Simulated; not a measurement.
All-electron atom: neutral meitnerium in [Rn] 5f14 6d7 7s1.5 7p0.5 (fractional occupations, a model configuration).

Calculated with a radial shooting solver on a logarithmic mesh with Libxc functionals: scalar-relativistic Kohn-Sham, SCAN, spin-polarised, spherical densities, finite nucleus; open shells are filled with parallel spins first (spin-orbit coupling, left out, can overturn this in heavy ions); meta-GGA in the generalised Kohn-Sham scheme; Fermi nuclear charge, rms radius 6.02 fm (estimated from 0.836 A^(1/3) + 0.57 fm).

Energy parts (eV):
| part | energy |
|---|---|
| total | -1186301.39 |
| kinetic | 1534514.89 |
| electron-nucleus | -3129620.44 |
| Hartree | 426457.94 |
| exchange-correlation | -17653.78 |

Orbitals (lengths in bohr, moments of r in powers of bohr; r(90%) holds 90 % of the orbital's charge):
\begin{tabular}{lrrrrr}
orbital & occ. & eigenvalue (eV) & <r^4> & <r> & r(90%) \\ \hline
1s up & 1 & -178643.7 & 7.407e-08 & 0.01033 & 0.0196 \\
1s down & 1 & -178643.6 & 7.407e-08 & 0.01033 & 0.0196 \\
2s up & 1 & -35924.14 & 9.178e-06 & 0.04333 & 0.0685 \\
2s down & 1 & -35924.08 & 9.178e-06 & 0.04333 & 0.0685 \\
2p up & 3 & -27508.83 & 0.00001057 & 0.04306 & 0.0708 \\
2p down & 3 & -27508.76 & 0.00001057 & 0.04306 & 0.0708 \\
3s up & 1 & -9568.604 & 0.0003251 & 0.1128 & 0.166 \\
3s down & 1 & -9568.573 & 0.0003251 & 0.1128 & 0.166 \\
3p up & 3 & -7308.590 & 0.0004640 & 0.1216 & 0.182 \\
3p down & 3 & -7308.554 & 0.0004639 & 0.1216 & 0.182 \\
3d up & 5 & -5850.352 & 0.0003725 & 0.1120 & 0.173 \\
3d down & 5 & -5850.288 & 0.0003725 & 0.1120 & 0.173 \\
4s up & 1 & -2695.521 & 0.006107 & 0.2409 & 0.344 \\
4s down & 1 & -2695.419 & 0.006108 & 0.2409 & 0.344 \\
4p up & 3 & -1962.192 & 0.009608 & 0.2680 & 0.386 \\
4p down & 3 & -1962.118 & 0.009608 & 0.2680 & 0.386 \\
4d up & 5 & -1404.349 & 0.01174 & 0.2769 & 0.407 \\
4d down & 5 & -1404.255 & 0.01174 & 0.2769 & 0.407 \\
4f up & 7 & -875.7917 & 0.01095 & 0.2640 & 0.402 \\
4f down & 7 & -875.6912 & 0.01095 & 0.2640 & 0.402 \\
5s up & 1 & -676.4112 & 0.09135 & 0.4795 & 0.674 \\
5s down & 1 & -676.1551 & 0.09141 & 0.4796 & 0.674 \\
5p up & 3 & -435.7689 & 0.1621 & 0.5503 & 0.778 \\
5p down & 3 & -435.6022 & 0.1620 & 0.5504 & 0.778 \\
5d up & 5 & -235.1445 & 0.2857 & 0.6238 & 0.899 \\
5d down & 5 & -234.9822 & 0.2847 & 0.6235 & 0.899 \\
5f up & 7 & -51.4564 & 0.8733 & 0.7760 & 1.18 \\
5f down & 7 & -51.0350 & 0.8555 & 0.7730 & 1.18 \\
6s up & 1 & -112.5648 & 1.788 & 1.005 & 1.42 \\
6s down & 1 & -111.6023 & 1.787 & 1.003 & 1.42 \\
6p up & 3 & -52.2200 & 4.741 & 1.265 & 1.81 \\
6p down & 3 & -50.9775 & 4.802 & 1.267 & 1.82 \\
6d up & 5 & -7.7311 & 38.02 & 1.958 & 3.02 \\
6d down & 2 & -6.1417 & 38.55 & 1.949 & 3.02 \\
7s up & 1 & -9.6848 & 101.8 & 2.672 & 3.92 \\
7s down & 0.5 & -8.1768 & 101.2 & 2.645 & 3.90 \\
7p up & 0.5 & -1.9591 & 826.9 & 4.273 & 6.58 \\
\end{tabular}

The highest occupied level is 7p up at -1.959 eV. Summed over all electrons, <r^2> = 87.05 bohr^2, which gives a Langevin (diamagnetic) susceptibility term of -68.9 x 10^-6 cm^3/mol. The density falls to 0.001 e/bohr^3 at r = 4.65 bohr. The spin density at the nucleus is 457.1 e/bohr^3 (1s 0.2, 2s -1.1, 3s 2.7, 4s 11.7, 5s 9.4, 6s -86.2, 7s 520.5).

Cost: the run behind this took 0.34 s (wall time) on one thread (processor not recorded).
